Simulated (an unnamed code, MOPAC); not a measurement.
System: C2H3F2 (charge 0, doublet). SMILES: FC([CH2])F

Atoms: C1, C2, F3, F4, H5, H6, H7. Bonds: C1-C2, C1-H5, C1-H6, C2-F3, C2-F4, C2-H7.

Bond lengths (Å) and angles (degrees) optimised at PM6 with MOPAC; MNDO with MOPAC; PBE/6-31G* with the unnamed code; MP2/6-31G* with the unnamed code, each started from the B3LYP-D3(BJ)/def2-TZVP structure (unnamed code) of the last column. A row stands for all coordinates that are equal there; 9 of 10 kinds are shown. 6-31G* holds six Cartesian d functions. No wavenumbers were computed at MNDO, PBE/6-31G*, MP2/6-31G*, so these may be saddle points.

| coordinate | PM6 | MNDO | PBE/6-31G* | MP2/6-31G* | B3LYP-D3(BJ)/def2-TZVP |
|---|---|---|---|---|---|
| C1-C2 | 1.473 | 1.521 | 1.483 | 1.480 | 1.475 |
| C1-H5 | 1.072 | 1.081 | 1.091 | 1.080 | 1.079 |
| C2-F3 | 1.362 | 1.358 | 1.381 | 1.375 | 1.373 |
| C2-H7 | 1.120 | 1.138 | 1.112 | 1.096 | 1.097 |
| C1-C2-F3 | 111.8 | 112.8 | 110.2 | 110.0 | 110.7 |
| F3-C2-F4 | 101.3 | 105.5 | 108.6 | 108.1 | 107.6 |
| C2-C1-H5 | 121.1 | 120.5 | 119.7 | 119.4 | 119.5 |
| C1-C2-H7 | 114.0 | 107.6 | 113.9 | 114.6 | 114.2 |
| F3-C2-H7 | 108.6 | 109.0 | 106.8 | 107.0 | 106.7 |

Mean signed difference of all 6 bond lengths from B3LYP-D3(BJ)/def2-TZVP: PM6 -0.003 Å, MNDO 0.010 Å, PBE/6-31G* 0.011 Å, MP2/6-31G* 0.002 Å.
